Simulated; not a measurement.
The gradient vanishes at this geometry of [SiH2]+ (point group C2v).

```xyz
3

Si     0.0000     0.0000    -0.5045
H      1.3040     0.0000     0.2523
H     -1.3040     0.0000     0.2523
```
Charge +1, spin multiplicity 2.

Q: A frequency calculation with PBE/cc-pVTZ, unrestricted as run follows. What does it show?

A: Minimum. Vibrational wavenumbers (cm⁻¹): 864, 2059, 2150. At this point <S²> = 0.75.
